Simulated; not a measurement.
Input:

Input:
```yaml
crystal:
  periodic: [false, false, false]
  atoms:
    - {symbol: Se, position_ang: [0.02874849, -0.02298349, 0.37505081]}
    - {symbol: F, position_ang: [0.60122254, 1.12803781, -0.69220991]}
    - {symbol: F, position_ang: [-0.70982796, -1.04121128, -0.72464871]}
basis:
  gaussian:
    orbitals: 6-31G
total_charge: 1
magnetization: {spin_polarized: true, initial_magnetization: 1}
correlation: {method: ccsd_t, electrons: outside_noble_gas}
```

### Question
Which total energy does the run end on?

### Answer
-2598.19973 Eh (CCSD(T)/6-31G). The reference is unrestricted, and 16 core orbitals are not correlated.
